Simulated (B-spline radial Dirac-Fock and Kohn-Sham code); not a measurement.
# Magnetic form factor of the 6d shell of Bh

System: the free bohrium atom, configuration [Rn] 5f14 6d6 7s1 (not the ground configuration).

Input file task.json (cfg lists n, l and occupation; rrms is the nuclear radius in fm):

```json
{"items": [{
  "Z": 107,
  "q": 0,
  "cfg": [[1, 0, 2], [2, 0, 2], [2, 1, 6], [3, 0, 2], [3, 1, 6], [3, 2, 10], [4, 0, 2], [4, 1, 6], [4, 2, 10], [4, 3, 14], [5, 0, 2], [5, 1, 6], [5, 2, 10], [5, 3, 14], [6, 0, 2], [6, 1, 6], [6, 2, 6], [7, 0, 1]],
  "A": 270,
  "rrms": 5.9733,
  "do": ["scatter"],
  "s": [0.0, 0.05, 0.1, 0.15, 0.2, 0.25, 0.3, 0.35, 0.4, 0.45, 0.5, 0.6, 0.7, 0.8, 0.9, 1.0, 1.1, 1.2, 1.4, 1.6, 1.8, 2.0, 2.5, 3.0, 3.5, 4.0, 5.0, 6.0],
  "pz": [0, 0.1, 0.15, 0.21, 0.31, 0.46, 0.67, 0.98, 1.4, 2.1, 3.1, 4.5, 6.5, 9.5, 14.0, 20.0, 30.0, 44.0, 64.0, 93.0, 140.0],
  "hv_scatter": [5000, 8047.8, 17479.3, 20000, 50000, 100000, 500000, 1000000]
}]}
```

Command: `python xray_run.py task.json out`

These are calculated numbers from a radial finite-basis atomic code; the model is relativistic Hartree-Fock (Dirac-Fock) wave functions, averaged over the configuration. ⟨j_K⟩ is the integral of the 6d radial density with the spherical Bessel function j_K(4πsr), s = sin θ/λ.

| s (Å⁻¹) | ⟨j0⟩ | ⟨j2⟩ | ⟨j4⟩ |
| --- | --- | --- | --- |
| 0 | 1.0000 | 0.0000 | 0.0000 |
| 0.05 | 0.8954 | 0.0406 | 0.0009 |
| 0.1 | 0.6510 | 0.1248 | 0.0101 |
| 0.15 | 0.3909 | 0.1914 | 0.0326 |
| 0.2 | 0.1895 | 0.2149 | 0.0613 |
| 0.25 | 0.0620 | 0.2013 | 0.0864 |
| 0.3 | -0.0048 | 0.1666 | 0.1022 |
| 0.35 | -0.0307 | 0.1248 | 0.1076 |
| 0.4 | -0.0330 | 0.0851 | 0.1042 |
| 0.45 | -0.0240 | 0.0520 | 0.0946 |
| 0.5 | -0.0115 | 0.0271 | 0.0812 |
| 0.6 | 0.0093 | -0.0001 | 0.0517 |
| 0.7 | 0.0178 | -0.0065 | 0.0268 |
| 0.8 | 0.0167 | -0.0033 | 0.0101 |
| 0.9 | 0.0113 | 0.0023 | 0.0013 |
| 1 | 0.0054 | 0.0067 | -0.0018 |
| 1.1 | 0.0010 | 0.0088 | -0.0015 |
| 1.2 | -0.0014 | 0.0089 | 0.0003 |
| 1.4 | -0.0016 | 0.0056 | 0.0041 |
| 1.6 | 0.0007 | 0.0019 | 0.0055 |

Radial moments of the shell: ⟨r²⟩ = 6.066, ⟨r⁴⟩ = 75.24, ⟨r⁶⟩ = 1787 in powers of bohr.
